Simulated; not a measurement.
Charge is removed step by step from the 6p3/2 level of neutral darmstadtium, starting from [Hg] 5f14 6p(1/2: 2, 3/2: 4) 6d9 7s1. All-electron calculation, Dirac Kohn-Sham, LDA (Slater exchange, Perdew-Wang correlation), spin-unpolarised, spherical densities, finite nucleus; open shells fill j = l - 1/2 first; Fermi nuclear charge, rms radius 6.05 fm (estimated from 0.836 A^(1/3) + 0.57 fm). Program: a radial shooting solver on a logarithmic mesh with Libxc functionals.

\begin{tabular}{lrrr}
removed (e) & E - E(0) (eV) & eigenvalue (eV) & E minus straight line (eV) \\ \hline
0 & 0.000 & -45.456 & 0.000 \\
0.25 & 11.698 & -48.153 & -1.066 \\
0.5 & 24.087 & -50.981 & -1.442 \\
0.75 & 37.198 & -53.924 & -1.095 \\
1 & 51.058 & -56.968 & 0.000 \\
\end{tabular}

Removing the whole electron costs 51.058 eV by Delta-SCF, against 45.456 eV from minus the eigenvalue at the starting occupation. Slater's transition state (half an electron removed) gives 50.981 eV. Integrating minus the eigenvalue over the occupation (Janak's theorem) gives 51.058 eV. The mean slope of the eigenvalue, de/dn, is 11.5 eV per electron.

Cost: 5 timed runs behind this needed 0.2 to 0.21 s of wall time each (median 0.2 s), on one thread (processor not recorded).
